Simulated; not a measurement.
Reaction (cleavage of the B–Sb bond): `[BH2][SbH][SiH3]` + `O=C[SeH]` → `B[Se]C=O` + `[SiH3][SbH2]`

Calculated with an electronic-structure code (gas phase, PBE0-D4/def2-TZVP geometries, no zero-point term in ΔE). CCSD(T)/CBS is the MP2 limit (def2-TZVPP, def2-QZVPP) plus CCSD(T) − MP2 in def2-TZVPP, frozen cores. def2 core potentials past Kr. For Sb, Se outer-core shells are correlated without core-valence functions, which leaves a few kJ/mol of doubt a bond. Scalar relativity is left out up to krypton. Each species was taken in one conformer, which may not be the lowest.

`[BH2][SbH][SiH3]`:

Z-matrix (Å, degrees):
```
Si
Sb 1 2.564
H 1 1.486 2 108.9
H 1 1.486 2 107.0 3 -118.2
H 1 1.486 2 113.7 3 121.3
B 2 2.199 1 89.7 3 -166.3
H 2 1.705 1 95.6 3 -69.7
H 6 1.193 2 121.6 1 123.3
H 6 1.195 2 118.2 1 -60.5
```

`O=C[SeH]`:

Z-matrix (Å, degrees):
```
C
O 1 1.189
Se 1 1.928 2 123.0
H 1 1.105 2 124.0 3 -180.0
H 3 1.469 1 93.4 2 179.9
```

`B[Se]C=O`:

```xyz
7

B     0.366    1.316   -0.408
Se    0.613   -0.445   -1.073
C    -0.345   -1.367    0.366
O    -0.481   -2.542    0.418
H     0.823    2.223   -1.026
H    -0.240    1.463    0.610
H    -0.735   -0.648    1.112
```

`[SiH3][SbH2]`:

Z-matrix (Å, degrees):
```
Si
Sb 1 2.574
H 1 1.485 2 112.8
H 1 1.487 2 108.7 3 -121.0
H 1 1.487 2 108.6 3 121.0
H 2 1.708 1 90.9 3 -46.0
H 2 1.709 1 91.0 3 45.5
```

| species | HF/def2-TZVPP energy (Eh) |
| --- | --- |
| `[BH2][SbH][SiH3]` | -556.35664 |
| `O=C[SeH]` | -2513.76866 |
| `B[Se]C=O` | -2539.05280 |
| `[SiH3][SbH2]` | -531.10052 |

Problem. Work out ΔE.

Solution. ΔE = (-2539.05280) + (-531.10052) − (-556.35664) − (-2513.76866) = -0.02802 Eh = -17.6 kcal/mol. CCSD(T)/CBS gives -18.0 kcal/mol.

Largest T1 diagnostic among the species: 0.016.

Leaving LDA and LC-ωPBE aside and taking each functional with its dispersion term where it has one, the values, not all of them listed here, spread over 1.8 kcal/mol, from B97M-V to revPBE-D4. LDA lies −1.1 kcal/mol from PBE without D4. At CCSD(T), def2-SVP lies −1.3 kcal/mol from the extrapolated value and def2-TZVPP −0.3 kcal/mol.

Wall-clock times of runs on species here (5 to 9 atoms): revPBE-D4/def2-TZVPP single point (4 runs), 1.9 to 2.9 s each; LC-wPBE/def2-TZVPP single point (4 runs), 2.6 to 3.5 s each; CCSD(T)/def2-SVP single point (4 runs), 2.3 to 6.5 s each; B97M-V/def2-TZVPP single point (4 runs), 6.5 to 15 s each; PBE0-D4/def2-TZVP relaxation (4 runs), 16 to 52 s each; PBE0-D4/def2-TZVP vibrational analysis (4 runs), 69 s to 2.6 min each. They ran on 2 threads of Arm Neoverse N1 or Arm Neoverse V1 (where recorded). Some hosts were shared, so the times are rough. The program was a development build.
